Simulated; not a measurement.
```yaml
crystal:
  periodic: [false, false, false]
  atoms:
    - {symbol: Ge, position_ang: [1.997929, -1.181312, -0.038700]}
    - {symbol: Ge, position_ang: [-2.211274, -1.416663, 0.313458]}
    - {symbol: Ge, position_ang: [0.654868, 0.201379, -1.930725]}
    - {symbol: Ge, position_ang: [-0.078983, 1.257398, 1.756046]}
    - {symbol: F, position_ang: [-0.903472, -2.460280, 0.897756]}
    - {symbol: F, position_ang: [2.031968, 1.290613, -2.267240]}
    - {symbol: F, position_ang: [1.110292, -0.333138, 1.585318]}
    - {symbol: F, position_ang: [-1.579187, 0.144652, 1.570226]}
    - {symbol: F, position_ang: [0.185688, 1.601752, 0.003288]}
    - {symbol: F, position_ang: [-1.190153, -0.626994, -1.084014]}
    - {symbol: F, position_ang: [0.978326, -1.200415, -2.987032]}
    - {symbol: F, position_ang: [-0.996022, 2.723008, 2.181600]}
basis:
  gaussian: {orbitals: def2-TZVP, initial_orbitals: start.molden}
magnetization: {spin_polarized: true, initial_magnetization: 4}
hamiltonian: {xc: pbe0, dispersion: d4}
scf: {omitted_lower_state_checks: [starts]}
output: {orbitals: {seedname: orbitals}}
```

The file start.molden holds the orbitals of an earlier run on this structure, at another level or in another basis.

```sh
$ dft run in.yaml --threads 4 --pin off --events-out ev --progress --plain --max-ram 6963MiB
```

(1) Does this run fit into the memory that it is given?

## Answers

(1) No. It has 440 basis functions, and the program plans for 8 GiB where 7 GiB are given.

Timing: the PBE0-D4/def2-TZVP single point behind this (12 atoms in its input) lasted 4 s of wall time on 4 threads of Intel Xeon 6975P-C. The host was shared, and the program was a development build.
